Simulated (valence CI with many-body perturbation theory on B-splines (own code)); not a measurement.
E1 line list for Fm XX

Method: valence CI with perturbative core correlation (CI+MBPT): three valence electrons over a frozen Dirac-Fock core [Xe] 4f14 5d10, a basis of 8 s, 8 p, 9 d, 9 f, 6 g, 3 h, 2 i functions for each j, with the one-electron correlation potential Σ1 (screened to all orders), the two-electron term Σ2, the three-electron term Σ3, Breit, model QED; selected single and double excitations, second order for the rest, scaled by the run's own slope (own B-spline code, finite nucleus).

No measured levels were compared; by estimate terms of the open shell hold to a few per cent of their energy, and close levels can change places; configurations with another count of f electrons can be misplaced by thousands of cm⁻¹. Core correlation moves these levels by up to 16000 cm⁻¹, and in measured spectra 5 to 20 % of such shifts remained as error; rates that hang on mixing are uncertain with them.

Lines 51 to 100 of 209 in falling wavelength, among levels below 424470 cm⁻¹, chosen from the strongest by gf and those to the six lowest levels. Wavelengths and rates use the calculated energies, so an error of 4000 cm⁻¹ moves a line at 59.05 nm by 2.4 % and its rate by three times that or more. Electric multipoles are in the length gauge, E1 and E2 with the static RPA response of the core. Weak lines are less certain than strong ones. Lines between different terms over intervals too small for the method are left out, as are lines whose strength nearly cancels. The highest levels of a list are the least certain.

Levels are named by their leading jj configuration (3d3/2^4 stands for four electrons in 3d with j = 3/2), which in mixed levels can hold well under half, so a name can repeat and another be missing. Letters in brackets count levels of one name in rising energy.

```
λ vac (nm)                       Upper                        Lower   A (s⁻¹)  S (a.u.) with core polarisation  S without
     59.05  (5f5/2 5f7/2 6s) J=5/2 [a]           (5f7/2 6s^2) J=7/2  3.43e+05                         2.09e-04   3.16e-04
     58.84  (5f5/2 5f7/2 6s) J=7/2 [b]           (5f7/2 6s^2) J=7/2  5.66e+06                         4.55e-03   6.77e-03
     58.58             (5f5/2^3) J=9/2           (5f5/2^2 6s) J=9/2  1.80e+06                         1.79e-03   2.65e-03
     58.51      (5f5/2 6s 6p1/2) J=3/2           (6s^2 6p1/2) J=1/2  1.23e+07                         4.88e-03   6.84e-03
     58.35   (5f5/2 5f7/2^2) J=5/2 [a]           (5f7/2^2 6s) J=5/2  1.05e+07                         6.17e-03   9.11e-03
     58.34          (5f5/2^2 6s) J=5/2           (5f5/2 6s^2) J=5/2  4.23e+06                         2.49e-03   3.70e-03
     58.26  (5f5/2 5f7/2^2) J=11/2 [a]          (5f7/2^2 6s) J=11/2  6.98e+06                         8.17e-03   1.21e-02
     58.22       (5f5/2^2 5f7/2) J=9/2   (5f5/2 5f7/2 6s) J=9/2 [b]  6.11e+06                         5.95e-03   8.80e-03
     58.17   (5f5/2 5f7/2^2) J=9/2 [a]           (5f7/2^2 6s) J=9/2  4.02e+06                         3.90e-03   5.76e-03
     58.02   (5f5/2^2 5f7/2) J=5/2 [b]   (5f5/2 5f7/2 6s) J=3/2 [b]  3.38e+06                         1.95e-03   2.89e-03
     57.80   (5f5/2 5f7/2^2) J=3/2 [a]       (5f5/2 5f7/2 6s) J=1/2  1.90e+07                         7.24e-03   1.07e-02
     57.34   (5f5/2^2 5f7/2) J=3/2 [a]   (5f5/2 5f7/2 6s) J=5/2 [a]  5.27e+06                         1.96e-03   2.89e-03
     57.24   (5f5/2^2 5f7/2) J=5/2 [a]   (5f5/2 5f7/2 6s) J=7/2 [b]  3.19e+06                         1.77e-03   2.61e-03
     57.03   (5f5/2 5f7/2^2) J=5/2 [b]           (5f7/2^2 6s) J=3/2  3.45e+06                         1.90e-03   2.81e-03
     56.92  (5f5/2^2 5f7/2) J=11/2 [b]  (5f5/2 5f7/2 6s) J=11/2 [b]  2.15e+07                         2.35e-02   3.47e-02
     56.74   (5f5/2^2 5f7/2) J=7/2 [a]   (5f5/2 5f7/2 6s) J=7/2 [b]  1.75e+06                         1.26e-03   1.88e-03
     56.69  (5f5/2 5f7/2^2) J=11/2 [a]          (5f7/2^2 6s) J=13/2  8.33e+06                         8.98e-03   1.33e-02
     56.55   (5f5/2^2 5f7/2) J=7/2 [a]   (5f5/2 5f7/2 6s) J=5/2 [a]  1.09e+07                         7.77e-03   1.15e-02
     56.47  (5f5/2 5f7/2^2) J=13/2 [a]  (5f5/2 5f7/2 6s) J=11/2 [b]  2.97e+06                         3.70e-03   5.49e-03
     56.39             (5f5/2^3) J=9/2           (5f5/2^2 6s) J=7/2  2.26e+06                         2.00e-03   2.94e-03
     55.96   (5f5/2^2 5f7/2) J=3/2 [b]   (5f5/2 5f7/2 6s) J=5/2 [b]  5.14e+06                         1.78e-03   2.61e-03
     55.84   (5f5/2^2 5f7/2) J=3/2 [b]   (5f5/2 5f7/2 6s) J=3/2 [a]  6.14e+06                         2.11e-03   3.08e-03
     55.83   (5f5/2 5f7/2^2) J=9/2 [b]           (5f7/2^2 6s) J=9/2  4.60e+06                         3.95e-03   5.84e-03
     55.78             (5f5/2^3) J=3/2           (5f5/2^2 6s) J=5/2  3.85e+07                         1.32e-02   1.95e-02
     55.77       (5f5/2^2 5f7/2) J=9/2   (5f5/2 5f7/2 6s) J=7/2 [a]  2.64e+06                         2.26e-03   3.35e-03
     55.71   (5f5/2^2 5f7/2) J=5/2 [b]   (5f5/2 5f7/2 6s) J=5/2 [b]  1.22e+07                         6.22e-03   9.23e-03
     55.59   (5f5/2^2 5f7/2) J=5/2 [b]   (5f5/2 5f7/2 6s) J=3/2 [a]  9.78e+06                         4.97e-03   7.34e-03
     55.10  (5f5/2 5f7/2^2) J=11/2 [b]          (5f7/2^2 6s) J=11/2  1.17e+06                         1.16e-03   1.68e-03
     55.10  (5f5/2 5f7/2 6s) J=5/2 [b]           (5f7/2 6s^2) J=7/2  1.82e+06                         9.04e-04   1.33e-03
     54.82   (5f5/2 5f7/2^2) J=5/2 [b]   (5f5/2 6s 6p1/2) J=5/2 [a]  7.22e+06                         3.52e-03   5.24e-03
     54.67       (5f5/2 5f7/2^2) J=1/2       (5f5/2 5f7/2 6s) J=1/2  7.25e+06                         1.17e-03   1.72e-03
     54.43   (5f5/2 5f7/2^2) J=3/2 [a]   (5f5/2 5f7/2 6s) J=3/2 [b]  1.28e+07                         4.07e-03   6.05e-03
     54.23             (5f5/2^3) J=3/2           (5f5/2^2 6s) J=3/2  1.29e+07                         4.06e-03   5.97e-03
     54.10   (5f5/2^2 5f7/2) J=5/2 [a]   (5f5/2 5f7/2 6s) J=7/2 [a]  7.76e+06                         3.64e-03   5.37e-03
     54.09          (5f7/2^2 6s) J=1/2           (6s^2 6p1/2) J=1/2  3.37e+07                         5.26e-03   8.08e-03
     54.03   (5f5/2 5f7/2^2) J=7/2 [b]           (5f7/2^2 6s) J=7/2  1.95e+06                         1.21e-03   1.80e-03
     53.94  (5f5/2 5f7/2^2) J=13/2 [b]          (5f7/2^2 6s) J=11/2  1.94e+07                         2.10e-02   3.10e-02
     53.75  (5f5/2 5f7/2 6s) J=7/2 [a]           (5f5/2 6s^2) J=5/2  1.75e+06                         1.07e-03   1.60e-03
     53.69  (5f5/2 5f7/2^2) J=11/2 [b]          (5f7/2^2 6s) J=13/2  2.06e+06                         1.89e-03   2.81e-03
     53.67   (5f5/2 5f7/2^2) J=5/2 [b]           (5f7/2^2 6s) J=5/2  4.32e+06                         1.98e-03   2.93e-03
     53.66   (5f5/2^2 5f7/2) J=7/2 [a]   (5f5/2 5f7/2 6s) J=7/2 [a]  7.22e+06                         4.41e-03   6.46e-03
     53.15  (5f5/2^2 5f7/2) J=11/2 [b]      (5f5/2 5f7/2 6s) J=13/2  1.94e+07                         1.73e-02   2.55e-02
     52.81          (5f7/2^2 6s) J=9/2           (5f7/2 6s^2) J=7/2  9.47e+06                         6.88e-03   1.03e-02
     52.59  (5f5/2 5f7/2^2) J=13/2 [b]          (5f7/2^2 6s) J=13/2  1.48e+07                         1.48e-02   2.17e-02
     52.36             (5f5/2^3) J=5/2           (5f5/2^2 6s) J=5/2  2.62e+06                         1.11e-03   1.66e-03
     52.34   (5f5/2^2 5f7/2) J=5/2 [b]   (5f5/2 5f7/2 6s) J=7/2 [b]  5.06e+06                         2.15e-03   3.18e-03
     52.25  (5f5/2^2 5f7/2) J=11/2 [a]           (5f5/2^2 6s) J=9/2  3.91e+05                         3.30e-04   4.76e-04
     52.17  (5f5/2^2 5f7/2) J=11/2 [b]   (5f5/2 5f7/2 6s) J=9/2 [b]  8.88e+06                         7.47e-03   1.10e-02
     52.15          (6s^2 6p3/2) J=3/2           (5f5/2^2 6s) J=3/2  1.88e+04                         5.26e-06   7.47e-06
     51.94   (5f5/2 5f7/2^2) J=9/2 [c]           (5f7/2^2 6s) J=9/2  1.54e+06                         1.06e-03   1.59e-03
```

The run behind this took 2.7 min on one thread of Intel Xeon at 2.3 GHz. The host was shared with other jobs.
